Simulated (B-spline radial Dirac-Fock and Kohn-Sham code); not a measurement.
# How the binding energies of Pa¹⁸⁺ add up

System: the Pa¹⁸⁺ ion in the configuration [Xe] 4f14 5d5; nuclear rms radius 5.6995 fm (A = 231).

Level of theory: Dirac-Fock ΔSCF + Breit + QED; a B-spline atomic structure program. No correlation. Energies are counted from the vacuum level.

All terms are in eV, carry their sign (relaxation lowers the binding energy) and add up to the binding energy; ⟨r⟩ is the mean radius of the orbital in the initial state.

```
subshell  −ε (Koopmans)  relaxation    Breit  self-energy  vacuum polarisation  binding energy  ⟨r⟩ (bohr)
       K       113780.4      -94.09  -462.05      -326.51                80.28        112978.0       0.014
      L1        21646.7      -52.83   -57.04       -52.96                12.52         21496.4       0.057
      L2        20851.7      -58.51   -94.26        -4.33                 1.40         20696.0       0.047
      L3        17221.6      -52.71   -50.85        -4.82                -0.38         17112.8       0.057
      M1         5796.0      -26.40   -11.30       -12.46                 2.92          5748.7       0.149
      M2         5436.0      -27.92   -19.04        -1.34                 0.36          5388.1       0.141
      M3         4592.6      -24.80    -9.59        -1.28                -0.11          4556.9       0.159
      M4         4023.7      -28.36    -8.40         0.80                -0.13          3987.6       0.137
      M5         3852.8      -27.32    -5.55         0.36                -0.12          3820.2       0.142
      N1         1773.8       -8.50    -2.66        -3.31                 0.78          1760.2       0.325
      N2         1610.9       -8.64    -4.53        -0.29                 0.09          1597.5       0.324
      N3         1388.6       -7.15    -2.01        -0.28                -0.04          1379.1       0.358
      N4         1127.1       -7.47    -1.48         0.23                -0.04          1118.4       0.356
      N5         1085.7       -7.03    -0.80         0.13                -0.04          1077.9       0.366
      N6          742.3       -7.71    -0.10         0.20                -0.03           734.7       0.355
      N7          731.7       -7.48     0.20         0.16                -0.03           724.6       0.360
      O1          659.2       -1.30    -0.69        -0.87                 0.21           656.5       0.668
      O2          590.5       -1.25    -1.10        -0.06                 0.02           588.1       0.689
      O3          533.6       -0.97    -0.47        -0.06                -0.01           532.1       0.751
    O4,5          427.6       -0.76    -0.20         0.05                -0.01           426.6       0.828
```

For the deepest level, K (1s), the Breit terms make up -0.409 % of the binding energy, QED -0.218 % and orbital relaxation -0.083 %.

Spin-orbit splittings: 2p 3583.1 eV, 3p 831.2 eV, 3d 167.4 eV, 4p 218.4 eV, 4d 40.41 eV, 4f 10.11 eV, 5p 56.01 eV.

Going to the tabulated ground configuration of the next ion removes an electron from O4,5 (5d), computed at 426.6 eV. NIST lists 423 ± 3 eV as the ionisation energy of this species (theoretical), -3.65 eV from the computed value. Where a p, d or f shell is open in either ion the computed value averages over both j values and all terms, while the table refers to the lowest levels; that difference holds spin-orbit splitting (largest in heavy or highly charged ions), term energies where several electrons share open shells, and correlation, and it can reach 10 % or more.
